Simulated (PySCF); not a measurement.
CH3AlClFO, SMILES C[O][Al]([F])[Cl]. Heavy atoms are numbered as in [Al:1]([F:2])([Cl:3])[O:4][CH3:5]. Hydrogens are named by the atom that carries them.

Geometry: B3LYP-D3(BJ)/def2-SVP. The structure was generated by enumeration; whether it is a known compound was not checked. Other conformers were not sampled.

Calculation: HF/def2-TZVP (PySCF).

Atomic charges (e), one atom of each kind:

| atom | meta-Löwdin | IAO | Mulliken | Löwdin |
|---|---|---|---|---|
| Al1 | … | 1.52 | 1.01 | -0.23 |
| F2 | … | -0.63 | -0.44 | -0.08 |
| Cl3 | … | -0.39 | -0.31 | 0.30 |
| O4 | -0.72 | -0.77 | -0.47 | 0.03 |
| C5 (CH3) | -0.01 | -0.09 | -0.10 | -0.31 |
| H on C5 | 0.09 | 0.12 | 0.10 | 0.10 |

Fill in the missing entries. (The exact figures need the calculation; the answer reports its results.)


- Al1, meta-Löwdin: 1.41
- F2, meta-Löwdin: -0.60
- Cl3, meta-Löwdin: -0.35
